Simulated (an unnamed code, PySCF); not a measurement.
Mean bond length (Å) of eight boron compounds: PBE-D3(BJ) beside PBE0-D3(BJ), computed with the unnamed code and PySCF for isolated molecules in the bases named; differences from unrounded values. The eight are the first of their class met in an unordered collection, after screening for sound electronic states; none was chosen by its value. Each level has its own optimised geometry.

| molecule | basis | PBE0-D3(BJ) |
|---|---|---|
| boric acid (BH3O3), SMILES OB(O)O | def2-SVP | 1.163 |
| C2H6BNO2, SMILES O(B(N)O)C=C | def2-SVP | 1.191 |
| C2H7BFNO, SMILES B(NCC)(F)O | def2-SVP | 1.213 |
| C2H4BF2N, SMILES C=C(F)B(N)F | def2-SVP | 1.243 |
| C2H6BF2N, SMILES CCNB(F)F | def2-SVP | 1.231 |
| C₄H₄BNO, SMILES C1(C#N)B(CC=1)O | def2-SVP | 1.294 |
| C3H7BO, SMILES OB1CCC1 | def2-SVP | 1.267 |
| C4H6BF, SMILES C#CB(C)CF | def2-SVP | 1.260 |

Estimate the PBE-D3(BJ) values and say how PBE-D3(BJ) differs from PBE0-D3(BJ) over the set. (Estimate from the structure and the level; the computed values follow.)


```
molecule                           PBE-D3(BJ)  difference
---------------------------------  ----------  ----------
boric acid (BH3O3), SMILES OB(O)O       1.175       0.012
C2H6BNO2, SMILES O(B(N)O)C=C            1.201       0.010
C2H7BFNO, SMILES B(NCC)(F)O             1.223       0.010
C2H4BF2N, SMILES C=C(F)B(N)F            1.253       0.010
C2H6BF2N, SMILES CCNB(F)F               1.241       0.010
C₄H₄BNO, SMILES C1(C#N)B(CC=1)O         1.303       0.009
C3H7BO, SMILES OB1CCC1                  1.276       0.009
C4H6BF, SMILES C#CB(C)CF                1.268       0.008
```
PBE-D3(BJ) lies below PBE0-D3(BJ) in 0 and above it in 8 of the eight; the mean signed difference is 0.010 and the largest 0.012 Å.
